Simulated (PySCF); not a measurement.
**Quadrupole couplings in InMe2(PH2) (SMILES [CH3][In]([CH3])[PH2])**

Cartesian coordinates in Å; atom numbers follow the order of the lines, from 1:
```xyz
12

In   -0.048   -0.091    0.124
C     2.119   -0.165    0.043
H     2.453   -1.014   -0.570
H     2.520   -0.304    1.060
H     2.533    0.765   -0.372
C    -1.200    1.741   -0.016
H    -2.279    1.539    0.023
H    -0.968    2.267   -0.955
H    -0.932    2.407    0.819
P    -1.300   -2.231    0.585
H    -2.295   -1.971   -0.408
H    -0.488   -3.025   -0.282
```

Method: field gradients with picture change at PBE0/pcSseg-1 (x2c-TZVPall-2c with s functions decontracted on In), two-component X2C with spin–orbit coupling (screened-nuclear two-electron part), isolated molecule, finite nuclei, PBE0-D3(BJ)/def2-SVP geometry; PySCF integrals, density fitting.

Quadrupole moments (barn): 115In 0.77.

(1) Give Vzz, the asymmetry η and eQq/h.

(2) What do the heavy atoms' gradients become without picture change?

Answers

(1) 
| nucleus | atoms | Vzz (au) | η | eQq/h (MHz) |
| --- | --- | --- | --- | --- |
| 115In | In1 | 6.418 | 0.28 | 1161.1 |

(2) 
| atoms | with picture change | without |
| --- | --- | --- |
| In1 | 6.418 | 7.008 |

Vzz in au. Without picture change the untransformed operator acts on decoupled orbitals, whose amplitude near the nucleus is too large.

Run time: the PySCF run behind this (12 atoms in its input) took 1.7 min of wall time on one thread of Arm Neoverse V2, with a peak memory of 1.3 GiB. The host was shared, so the time is rough.
